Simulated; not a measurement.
Results of a calculation; reference values are marked as such.
Db I, 105 electrons, occupied as [Rn] 5f14 6d3 7s2.

Level of theory: scalar-relativistic Kohn-Sham, BLYP, spin-unpolarised, spherical densities, finite nucleus; Fermi nuclear charge, rms radius 5.96 fm (estimated from 0.836 A^(1/3) + 0.57 fm) (a radial shooting solver on a logarithmic mesh with Libxc functionals).

Energy parts (Ry):
| part | energy |
|---|---|
| total | -78899.4205 |
| kinetic | 99306.8798 |
| electron-nucleus | -205697.5454 |
| Hartree | 28700.6948 |
| exchange-correlation | -1209.4498 |

Orbitals (lengths in bohr, moments of r in powers of bohr):
[
 {"orbital": "1s", "occ.": "2", "eigenvalue (Ry)": "-11880.35", "<r>": "0.01105", "<r^4>": "9.315e-08"},
 {"orbital": "2s", "occ.": "2", "eigenvalue (Ry)": "-2344.730", "<r>": "0.04635", "<r^4>": "0.00001185"},
 {"orbital": "2p", "occ.": "6", "eigenvalue (Ry)": "-1837.863", "<r>": "0.04520", "<r^4>": "0.00001275"},
 {"orbital": "3s", "occ.": "2", "eigenvalue (Ry)": "-616.2637", "<r>": "0.1202", "<r^4>": "0.0004178"},
 {"orbital": "3p", "occ.": "6", "eigenvalue (Ry)": "-479.5367", "<r>": "0.1279", "<r^4>": "0.0005655"},
 {"orbital": "3d", "occ.": "10", "eigenvalue (Ry)": "-384.6763", "<r>": "0.1173", "<r^4>": "0.0004477"},
 {"orbital": "4s", "occ.": "2", "eigenvalue (Ry)": "-168.9404", "<r>": "0.2572", "<r^4>": "0.007944"},
 {"orbital": "4p", "occ.": "6", "eigenvalue (Ry)": "-124.5538", "<r>": "0.2835", "<r^4>": "0.01204"},
 {"orbital": "4d", "occ.": "10", "eigenvalue (Ry)": "-88.40405", "<r>": "0.2927", "<r^4>": "0.01469"},
 {"orbital": "4f", "occ.": "14", "eigenvalue (Ry)": "-53.05130", "<r>": "0.2806", "<r^4>": "0.01413"},
 {"orbital": "5s", "occ.": "2", "eigenvalue (Ry)": "-40.46890", "<r>": "0.5153", "<r^4>": "0.1226"},
 {"orbital": "5p", "occ.": "6", "eigenvalue (Ry)": "-26.00023", "<r>": "0.5893", "<r^4>": "0.2151"},
 {"orbital": "5d", "occ.": "10", "eigenvalue (Ry)": "-13.29760", "<r>": "0.6746", "<r^4>": "0.3970"},
 {"orbital": "5f", "occ.": "14", "eigenvalue (Ry)": "-1.70544", "<r>": "0.8998", "<r^4>": "1.826"},
 {"orbital": "6s", "occ.": "2", "eigenvalue (Ry)": "-6.14276", "<r>": "1.110", "<r^4>": "2.715"},
 {"orbital": "6p", "occ.": "6", "eigenvalue (Ry)": "-2.69858", "<r>": "1.415", "<r^4>": "7.684"},
 {"orbital": "6d", "occ.": "3", "eigenvalue (Ry)": "-0.20622", "<r>": "2.572", "<r^4>": "144.6"},
 {"orbital": "7s", "occ.": "2", "eigenvalue (Ry)": "-0.45959", "<r>": "3.134", "<r^4>": "200.1"}
]

The highest occupied level is 6d at -2.806 eV. The density falls to 0.001 e/bohr^3 at r = 4.92 bohr. Summed over all electrons, <r^2> = 87.92 bohr^2, which gives a Langevin (diamagnetic) susceptibility term of -69.6 x 10^-6 cm^3/mol.

Timing: the calculation behind this took 0.26 s of wall time on one thread (processor not recorded).
